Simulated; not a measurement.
## Isomers

Structures of CH$_{4}$AlBSi, closed shell, relaxed at PBE0-D4/def2-TZVP (vibrations not checked; lower isomers may exist, and structures with a doubtful reference or unclear bonds are left out). Computed with an electronic-structure code (basis: def2-TZVPP); correlated methods freeze the cores. B3LYP uses VWN-RPA correlation.

Problem. Rank them by CCSD(T) energy, lowest first, and give each one's height above the lowest. Links in brackets join atoms within 1.22 times the sum of their covalent radii (1.1 for two metals). (To be estimated.)
A.
CH₄AlBSi ([BH2][Si]1[CH][AlH]1)
```
8
angstrom
B -0.4393 2.0657 -0.3098
Si -0.2111 0.1016 -0.2670
C 0.7165 -0.9441 0.8276
Al -0.0335 -2.1804 -0.3341
H -1.3570 2.5810 0.2564
H 0.2827 2.7445 -0.9777
H 1.3429 -0.7366 1.6878
H -0.3011 -3.6318 -0.8831
```
B.
CH₄AlBSi ([BH]1[C]2[SiH2][AlH]12)
```
8
angstrom
B 0.0133 1.6445 0.3654
Al 0.7231 -0.4888 0.9155
C -0.3575 0.5782 -0.3815
Si -0.4970 -1.1656 -0.9457
H -1.8713 -1.7234 -0.8801
H 0.0996 -1.4284 -2.2794
H 1.6284 -0.4427 2.2002
H 0.2952 2.6147 0.9670
```
C.
CH₄AlBSi ([SiH3][C]1[B][AlH]1)
```
8
angstrom
B 1.3588 -1.2358 1.1050
C 0.3267 -0.5689 0.4784
Al 2.1348 0.1830 0.0725
Si -1.3307 -0.0407 -0.1026
H 2.9048 1.3006 -0.7247
H -2.1948 0.3611 1.0385
H -1.1929 1.1313 -1.0126
H -2.0066 -1.1307 -0.8544
```
D.
CH₄AlBSi ([BH2][Al]12[H][Si]1[CH]2)
```
8
angstrom
B -0.6458 1.9262 -0.0754
Al -0.0076 -0.0688 0.0711
Si 1.1079 -2.1873 -0.7555
C 0.2865 -1.7552 0.7470
H -1.7222 2.2080 -0.5141
H 0.0521 2.8331 0.2721
H 0.8191 -0.5939 -1.3691
H 0.1101 -2.3620 1.6238
```

Solution. By the calculation: B (0.0 kJ/mol), C (78.3 kJ/mol), D (86.7 kJ/mol), A (111.4 kJ/mol). Heights count from the lowest.

Problem. Do PBE-D4, r2SCAN-D4, PBE0-D4, B3LYP-D4, wB97M-V, HF, MP2 give the same order? (A judgement: the text doesn't fix the answer.)

Solution. The calculation gives: Lowest first: PBE-D4 B < D < C < A; PBE0-D4 B < D < C < A; B3LYP-D4 B < D < C < A; HF B < D < C < A. The others agree with CCSD(T).

The T1 diagnostic stays at or below 0.021. The restricted Hartree–Fock reference is unstable towards an unrestricted one at one or more of these structures.

For scale, one of the runs: CCSD(T)/def2-TZVPP, 202 basis functions, launched by `dft run in.yaml --threads 2 --pin off --events-out ev --progress --plain --max-ram 4352MiB`. Hardware: 2 CPU threads of an Arm Neoverse V1, shared host. Wall time 53 s; peak host memory 2.3 GiB.
